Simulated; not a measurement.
PBE against PBE0 for MoF5 (SMILES [F][Mo]([F])([F])([F])[F]), multiplicity 2. Each level is taken at its own relaxed geometries (where no basis is named, def2-TZVP with def2 ECPs; DFT functionals carry a dispersion term only where D3 is named).

The structure compared is the lowest at PBE0 among those that both levels reach and that pass the checks made (modes over 15 cm⁻¹, clear bonding, no singlet with degenerate open orbitals and, where defined, T1 under 0.022 for singlets or 0.03 for open shells and <S²> within 0.1 of the pure value). Its geometry at PBE0:

```xyz
6

Mo    -0.0339     0.0184     0.0366
F      1.0824    -0.6622     1.3641
F     -1.1086     0.6765    -1.3358
F      1.3597     0.9611    -0.6268
F     -1.1750     0.6344     1.2682
F     -0.1247    -1.6282    -0.7061
```
Charge 0, spin multiplicity 2.

```
quantity                                 PBE   PBE0  PBE − PBE0
-------------------------------------  -----  -----  ----------
shortest F–Mo bond (Å)                 1.814  1.788      +0.025
longest F–Mo bond (Å)                  1.889  1.863      +0.025
highest mode (cm⁻¹)                      744    785         -41
harmonic zero-point energy (kcal/mol)   6.63   7.00       -0.36
```

The ab initio and DFT runs are unrestricted. Only some starts were tried; other isomers or loose complexes may lie lower. Modes are matched by rank, not by symmetry. 

PBE0 is itself an approximate functional, so these are differences between two approximations. Differences are taken before rounding.
Like structures have the same bonds, angles within 12° and torsions within 30°; open shells and d-metal species must also agree within 0.045 Å and 12 % in the top mode, and such a diatomic may not be both longer by over 0.015 Å and stiffer by over 3 % at one level, to screen out the grossest mismatches of electronic state.
Spin–orbit coupling is left out, which matters for heavy atoms. The multiplicity was held at 2; other spin states were not compared, and one may lie lower.
Bonds are judged by distance (1.2 times the sum of covalent radii, 1.32 for bridging hydrogen, 1.5 where pieces are held stiffly; atoms across a flat four-ring of two O, N, S or halogen bridges, and doubly bridged s-block atoms, are not joined).
